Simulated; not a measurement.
Db2+, configuration [Rn] 5f14 6d2 7s1 (the NIST ground configuration). All-electron calculation, scalar-relativistic Kohn-Sham, LDA (Slater exchange, Perdew-Wang correlation), spin-polarised, spherical densities, finite nucleus; open shells are filled with parallel spins first (spin-orbit coupling, left out, can overturn this in heavy ions); Fermi nuclear charge, rms radius 5.96 fm (estimated from 0.836 A^(1/3) + 0.57 fm). Program: a radial shooting solver on a logarithmic mesh with Libxc functionals. Some entries of the table are withheld. Estimate them.

orbital  occ.  eigenvalue (Ry)  <r> (bohr)  <r^2> (bohr^2)
1s up       1        -11872.29     0.01106       0.0001758
1s down     1        -11872.29     0.01106       0.0001758
2s up       1        -2344.227     0.04638        0.002578
2s down     1        -2344.224     0.04638        0.002578
2p up       3        -1838.610     0.04521        0.002516
2p down     3        -1838.607     0.04521        0.002516
3s up       1        -617.0908      0.1203         0.01662
3s down     1        -617.0892      0.1203         0.01662
3p up       3        -480.7092      0.1279         0.01902
3p down     3        -480.7076      0.1279         0.01902
3d up       5        -385.9621      0.1173         0.01607
3d down     5        -385.9598      0.1173         0.01607
4s up       1        -170.0764      0.2574         0.07478
4s down     1        -170.0734      0.2574         0.07478
4p up       3        -125.7938      0.2837         0.09137
4p down     3        -125.7907      0.2837         0.09137
4d up       5        -89.70971      0.2929         0.09852
4d down     5        -89.70621      0.2929         0.09852
4f up       7        -54.39456      0.2806         0.09110
4f down     7        -54.39136      0.2806         0.09109
5s up       1        -41.78916      0.5151          0.2967
5s down     1        -41.78301      0.5151          0.2967
5p up       3        -27.30534      0.5892          0.3898
5p down     3        -27.29938      0.5892          0.3897
5d up       5        -14.61086      0.6747          0.5167
5d down     5        -14.60364      0.6745          0.5163
6s up       1         -7.49094       1.111           1.377
6s down     1         -7.45435       1.107           1.367
6p up       3         -4.04326       1.408           2.229
6p down     3         -3.97085       1.397           2.191
5f up       7              (1)      0.8999          0.9675
5f down     7              (2)      0.8944          0.9530
7s up       1              (3)       2.726             (4)
7s down     0              (5)       2.769             (6)
6d up       2         -1.44662       2.156           5.339
6d down     0         -1.31946       2.149           5.339

Answer. 
(1) 5f up eigenvalue (Ry): -3.03649
(2) 5f down eigenvalue (Ry): -3.01497
(3) 7s up eigenvalue (Ry): -1.59680
(4) 7s up <r^2> (bohr^2): 8.267
(5) 7s down eigenvalue (Ry): -1.45772
(6) 7s down <r^2> (bohr^2): 8.566

Run time: the calculation behind this took 0.35 s of wall time on one thread (processor not recorded).
